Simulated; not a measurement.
Reactions of C$_{2}$H$_{5}$NOSSi (`C#C[Si](N)(O)S`).

Gas-phase electronic energies from the program, PBE0-D4/def2-TZVP geometries. CCSD(T)/CBS is the MP2 limit (def2-TZVPP, def2-QZVPP) plus CCSD(T) − MP2 in def2-TZVPP, frozen cores. This one scheme is used for every species, atoms too. For atomizations the MP2-based limit and the directly extrapolated one differ by several kJ/mol either way, and by 10 to 25 for some Ge, Se and Sn compounds, so smaller differences from it don't rank the levels. Functionals use def2-TZVPP. B3LYP here is the variant with VWN-RPA as its local correlation; programs differ in this. No spin–orbit coupling; open shells (•) take unrestricted orbitals. Spin–orbit coupling would lower the free atoms: a little for C, O, S, Si. For Ga, Ge, Se outer-core shells are correlated without core-valence functions, so the limit isn't a true one: a few kJ/mol of doubt a bond, and 10 to 20 or more in all where bonds break to atoms. Scalar relativity is left out up to krypton. Each species was taken in one conformer, which may not be the lowest.

```
                                                                        reaction  CCSD(T)/CBS(def2) (kJ/mol)
                             `C#C[Si](N)(O)S` → 2 C• + 5 H• + N• + O• + S• + Si•                           ?
                                            `C#C[Si](N)(O)S` → `C#CN` + `O[Si]S`                           ?
          `C#C[Si](N)(O)S` + `[GaH2][GeH3]` → `C#[C][GeH2][GaH2]` + `N[SiH](O)S`                          26
                                    `C#C[Si](N)(O)S` + H₂ → `N[SiH](O)S` + `C#C`                          26
                                `C#C[Si](N)(O)S` + HCl → `N[Si](O)(S)Cl` + `C#C`                         -65
                                 `C#C[Si](N)(O)S` + H₂O → `N[Si](O)(O)S` + `C#C`                         -73
                                            `C#C[Si](N)(O)S` → `C#CO` + `N[Si]S`                         373
`C#C[Si](N)(O)S` + `N=[CH][Ga]([F])[F]` → `N=C[Si](N)(O)S` + `C#[C][Ga]([F])[F]`                         -11
                            `C#C[Si](N)(O)S` + H₂Se → `N[Si](O)(S)[SeH]` + `C#C`                           ?
                                            `C#C[Si](N)(O)S` → `C#CS` + `N[Si]O`                         290
```

Task: Fill in the missing values. (Best estimate.)

Result: the program gave: `C#C[Si](N)(O)S` → 2 C• + 5 H• + N• + O• + S• + Si•: +4393.7 kJ/mol; `C#C[Si](N)(O)S` → `C#CN` + `O[Si]S`: +316.6 kJ/mol; `C#C[Si](N)(O)S` + H₂Se → `N[Si](O)(S)[SeH]` + `C#C`: -28.1 kJ/mol.

Largest T1 diagnostic: 0.015, for `O[Si]S`.

Wall times of runs on species here (2 to 12 atoms): PBE0-D4/def2-TZVPP single point (21 runs), 0.05 to 4.3 s each on 2 to 4 threads, plus one NVIDIA H100 GPU for one of the runs; CCSD(T)/def2-TZVPP single point (21 runs), 0.1 s to 4.9 min each on 2 to 4 threads, plus one NVIDIA H100 GPU for one of the runs; PBE0-D4/def2-TZVP relaxation (21 runs), 0.15 s to 2.7 min each on 2 to 4 threads, plus one NVIDIA H100 GPU for one of the runs; PBE0-D4/def2-TZVP vibrational analysis (20 runs), 0.15 s to 3.8 min each on 2 to 4 threads. They ran on various AMD EPYC, Arm Neoverse and Intel Xeon processors (where recorded). Some hosts and some GPUs were shared, and the program was a development build.
